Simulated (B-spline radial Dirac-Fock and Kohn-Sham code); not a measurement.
## Cross section and asymmetry of the 5s subshell of At⁴⁺

System: At⁴⁺, configuration [Xe] 4f14 5d10 6s2 6p1. The computed 5s threshold is 250.7 eV; without correlation, outer thresholds are uncertain by 1 to 2 eV. With an open shell the threshold is an average over the terms of the final ion.

These are calculated numbers from a radial finite-basis atomic code; the model is the independent-particle Dirac-Slater model, thresholds from Dirac-Fock. Interchannel coupling and autoionising resonances are not included, so magnitudes near threshold are approximate.

```
kinetic energy (eV)  σ (Mb)     β
                1.5  0.0588  0.81
                1.9  0.0588  0.81
                2.3  0.0588  0.82
                2.9  0.0588  0.82
                3.7  0.0587  0.83
                4.6  0.0587  0.84
                5.7  0.0587  0.85
                7.2  0.0586  0.86
                9.0  0.0585  0.87
               11.2  0.0583  0.89
               14.0  0.0576  0.90
               17.5  0.0571  0.92
               21.9  0.0574  0.96
               27.4  0.0572  1.00
               34.2  0.0568  1.04
               42.8  0.0561  1.09
               53.5  0.0551  1.14
               66.9  0.0538  1.20
               83.7  0.0518  1.26
              104.7  0.0494  1.32
              130.9  0.0465  1.38
              163.6  0.0432  1.44
              204.6  0.0396  1.50
              255.8  0.0356  1.55
              319.9  0.0313  1.60
              400.0  0.0268  1.65
```

The cross section shows no minimum in this range. It is largest at the lowest energy, 0.0588 Mb. β ranges from 0.81 (at 1.5 eV) to 1.65.

Run: 7.8 s of CPU time on 1 thread of Neoverse-V1 (shared host), peak memory 0.46 GiB.
